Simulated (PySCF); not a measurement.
Species: C4H6FNS.
Cartesian coordinates in Å at the GFN2-xTB level; atoms count from 1:
```
atom  x, y, z in Å
C1     2.3107   -0.2628    0.8414
N2     1.3700   -0.5643    0.0659
C3     0.1078    0.0178    0.2186
C4    -1.0833   -0.8182   -0.1826
F5    -2.2106   -0.6993    0.5682
C6    -0.6731    0.3184   -1.0515
S7    -1.6434    1.8212   -1.1831
H8     2.2253    0.4458    1.6705
H9     3.2693   -0.7312    0.6834
H10   -0.0491    0.7046    1.0543
H11   -0.9440   -1.8385   -0.5152
H12   -0.1934    0.0790   -1.9893
H13   -2.4907    1.5279   -0.1984
```

Computed at PBE0/pcSseg-1 (PySCF, non-relativistic), with Q(14N) = 0.02044 b, Q(33S) = −0.0678 b: N2, 14N (I = 1): χzz = -5.545 MHz, η = 0.402; S7, 33S (I = 3/2): χzz = 46.78 MHz, η = 0.661.

Problem. Where would the pure quadrupole (NQR) lines of 14N at N2 fall for the rigid, isolated species?

Solution. From ν± = (3/4)|χ|(1 ± η/3) and ν0 = |χ|η/2: ν+ 4.717 MHz, ν− 3.601 MHz, ν0 1.116 MHz (imine nitrogen).

Problem. Where would the pure quadrupole (NQR) lines of 33S at S7 fall for the rigid, isolated species?

Solution. From ν = (|χ|/2)√(1 + η²/3): ν = 25.04 MHz (thiol sulfur).

In a crystal, neighbours and librations shift these lines. GFN2-xTB bond lengths can be off by several hundredths of an ångström, more for odd bonds, and the gradients follow them. With so small a basis the couplings can be 20 % off.

One conformer stands for the species.

Run time: the PBE0/pcSseg-1 NMR shielding run behind this (13 atoms in its input) needed 39 s of wall time on one thread (processor not recorded).
